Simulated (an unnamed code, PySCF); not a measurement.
B(Cl)(OH)2(NH3) (BClH5NO2), SMILES N.OB(O)Cl (of its parts, which are bonded in the computed structure), neutral, multiplicity 1. Atoms are numbered in the order given.

```xyz
10

B     -0.2024    -0.6000     0.0881
Cl    -0.1045     1.3170     0.2641
O      0.0465    -1.2341     1.3215
H      0.2587    -0.5883     2.0038
O     -1.2768    -1.0812    -0.6771
H     -2.0454    -1.2230    -0.1133
N      1.0840    -0.8819    -0.9302
H      1.2333    -1.8914    -1.0122
H      1.9325    -0.4355    -0.5781
H      0.8716    -0.5001    -1.8548
```

Coordinates come from a B3LYP-D3(BJ)/def2-SVP optimisation. The structure was generated by enumeration; whether it is a known compound was not checked. Other conformers were not sampled.

Two levels are set side by side: PBE-D3(BJ)/def2-SVP (unnamed code) and B3LYP-D3(BJ)/def2-SVP (unnamed code). Each level has its own optimised geometry; the coordinates shown are those of the second. Frequencies come from the Hessian of PySCF at each geometry. Differences are taken from unrounded values.

| quantity | B3LYP-D3(BJ) |
|---|---|
| mean bond length (Å) | 1.267 |
| bond B1–Cl2 (Å) | 1.928 |
| bond B1–O3 (Å) | 1.409 |
| bond B1–O5 (Å) | 1.404 |
| bond B1–N7 (Å) | 1.665 |
| bond O3–H4 (Å) | 0.963 |
| bond O5–H6 (Å) | 0.964 |
| bond N7–H8 (Å) | 1.024 |
| bond N7–H9 (Å) | 1.021 |
| bond N7–H10 (Å) | 1.023 |
| highest harmonic wavenumber (cm⁻¹) | 3881 |
| mean harmonic wavenumber (cm⁻¹) | 1357 |
| zero-point energy (kcal/mol) | 46.56 |

Q: What does PBE-D3(BJ) give, and how far is it from B3LYP-D3(BJ)? (The exact figures need the calculation; the answer reports its results.)

A: 
```csv
quantity,PBE-D3(BJ),PBE-D3(BJ) minus B3LYP-D3(BJ)
mean bond length (Å),1.274,0.007
bond B1–Cl2 (Å),1.929,0.002
bond B1–O3 (Å),1.418,0.009
bond B1–O5 (Å),1.413,0.009
bond B1–N7 (Å),1.671,0.006
bond O3–H4 (Å),0.972,0.009
bond O5–H6 (Å),0.972,0.008
bond N7–H8 (Å),1.031,0.007
bond N7–H9 (Å),1.029,0.007
bond N7–H10 (Å),1.030,0.007
highest harmonic wavenumber (cm⁻¹),3775,-106
mean harmonic wavenumber (cm⁻¹),1320,-37
zero-point energy (kcal/mol),45.30,-1.26
```

GGA bonds tend to be longer and softer than those of functionals with exact exchange. Differences between two approximate levels are no errors against the true value.
